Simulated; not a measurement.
Values are calculated unless marked as measured or tabulated.
Rf+, 103 electrons, occupied as [Rn] 5f14 6d1 7s2. Level of theory: scalar-relativistic Kohn-Sham, PBE, spin-polarised, spherical densities, point nucleus; open shells are filled with parallel spins first (spin-orbit coupling, left out, can overturn this in heavy ions) (a radial shooting solver on a logarithmic mesh with Libxc functionals).

Normalised radial functions P(r) = r R(r), r in bohr:

```
   r/bohr * 7s up (the largest magnitude, 0.651, reaches the edge; | marks zero)
 0.001245                             | *
 0.001997                             | *
 0.003201                             | *
 0.005132                             | *
 0.008228                             |*
  0.01319                             *
  0.02115                          *  |
   0.0339                          *  |
  0.05435                             |*
  0.08644                             |    *
   0.1386                            *|
   0.2222                       *     |
   0.3562                             |     *
   0.5711                             | *
   0.9155               *             |
    1.468                             |    *
    2.353                             |                          *
    3.772                             |                   *
    6.048                             |    *
    9.696                             *
```

7s up: eigenvalue -12.761 eV, 6 radial nodes at r = 0.0120, 0.0512, 0.133, 0.287, 0.595, 1.35 bohr, <r> = 3.01 bohr, 90 % of the charge inside 4.35 bohr.

Timing: the calculation behind this took 0.57 s on one thread (processor not recorded).
